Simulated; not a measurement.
Reactions of BH₉Si₃ (`[SiH3]B[SiH2][SiH3]`).

Calculated with an electronic-structure code (gas phase, PBE0-D4/def2-TZVP geometries, no zero-point term in ΔE). CBS: MP2 limit from def2 TZ/QZ plus the TZ coupled-cluster correction, frozen cores. This one scheme is used for every species. Each species was taken in one conformer, which may not be the lowest.

(1) Order these by ΔE at CCSD(T)/CBS, lowest first. (An estimate is asked.)
A. `[SiH3]B[SiH2][SiH3]` + H–F → `F[SiH3]` + `B[SiH2][SiH3]`
B. `[SiH3]B[SiH2][SiH3]` + `[SiH3]S` → `[SiH3]BS[SiH3]` + `[SiH3][SiH3]`
C. `[SiH3]B[SiH2][SiH3]` + `BN[SiH2]C` → `BN([SiH3])[SiH2]C` + `[SiH3]B[SiH3]`
D. `[SiH3]B[SiH2][SiH3]` + `OB(F)F` → `FB(F)O[SiH3]` + `[SiH3]B[SiH3]`
E. `[SiH3]B[SiH2][SiH3]` + `OBS` → `OBS[SiH3]` + `B[SiH2][SiH3]`

Largest T1 diagnostic: 0.015, for `[SiH3]B[SiH2][SiH3]`.

Answers

(1) A (-1.37 eV), B (-1.08 eV), D (-0.75 eV), E (-0.60 eV), C (-0.30 eV).

Wall times of runs on species here: PBE0-D4/def2-TZVP vibrational analysis (13 runs), 1.2 s to 3.8 min each. They ran on 2 to 4 threads of various AMD EPYC, Arm Neoverse and Intel Xeon processors (where recorded), plus one NVIDIA H100 GPU for one of the runs. Some shared hosts and GPUs; development build.
